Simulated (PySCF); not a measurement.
Positional isomers: silole cyano. Gas-phase values, no solvent. Strings in code marks are SMILES.

Level of theory: B3LYP-D3(BJ)/def2-TZVP // B3LYP-D3(BJ)/def2-SVP (PySCF). B3LYP has the VWN-RPA correlation part, as in Gaussian. Excitations are Tamm–Dancoff values on a coarser integration grid. The basis has no diffuse functions, so Rydberg states are missing or too high.

```tsv
species	T1 excitation (TDA) (eV)	S1 oscillator strength
`N#CC1=CC=C[SiH2]1`	2.34	0.218
`C1C(=C[SiH2]C=1)C#N`	2.48	0.056
`C([SiH]1C=CC=C1)#N`	2.59	0.068
```
